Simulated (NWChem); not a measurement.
C$_{2}$H$_{4}$BFO$_{2}$; SMILES OB1OC[C@H]1F

```xyz
10

O      0.9978     1.8297    -0.0472
B      0.1591     0.7762     0.0680
O     -1.1859     0.7948    -0.2231
C     -1.2851    -0.6509     0.0051
C      0.1811    -0.7787     0.4724
F      0.9652    -1.6448    -0.2860
H      1.9078     1.6035     0.1901
H     -1.4846    -1.1798    -0.9313
H     -2.0626    -0.8673     0.7445
H      0.2857    -1.0528     1.5281
```
Atoms are numbered in this order, from 1.

Computed with NWChem. Medium grid unless said otherwise, to which SCAN and Minnesota functionals are sensitive. All runs use the structure optimised with B3LYP/6-31G* (spherical d). Total energies of different functionals are on different scales.

```json
[
 {"level": "PBE/def2-TZVP", "energy (Ha)": "-353.5783", "highest occupied level (eV)": "-6.81", "orbital gap (eV)": "5.93", "dipole (D)": "1.83"},
 {"level": "B3LYP/def2-TZVP", "energy (Ha)": "-353.9763", "highest occupied level (eV)": "-8.20", "orbital gap (eV)": "8.08", "dipole (D)": "1.97"},
 {"level": "PBE0/def2-TZVP", "energy (Ha)": "-353.5888", "highest occupied level (eV)": "(withheld)", "orbital gap (eV)": "(withheld)", "dipole (D)": "1.96"},
 {"level": "CAM-B3LYP/def2-TZVP", "energy (Ha)": "-353.8450", "highest occupied level (eV)": "-9.92", "orbital gap (eV)": "11.11", "dipole (D)": "2.04"},
 {"level": "LDA (Slater exchange, VWN5)/def2-TZVP", "energy (Ha)": "-351.2865", "highest occupied level (eV)": "-6.98", "orbital gap (eV)": "5.80", "dipole (D)": "1.90"},
 {"level": "M06-2X/def2-TZVP", "energy (Ha)": "-353.8395", "highest occupied level (eV)": "-9.90", "orbital gap (eV)": "10.88", "dipole (D)": "2.03"}
]
```

Task: Complete the blanks.

Result: 
- PBE0/def2-TZVP, highest occupied level (eV): -8.40
- PBE0/def2-TZVP, orbital gap (eV): 8.56
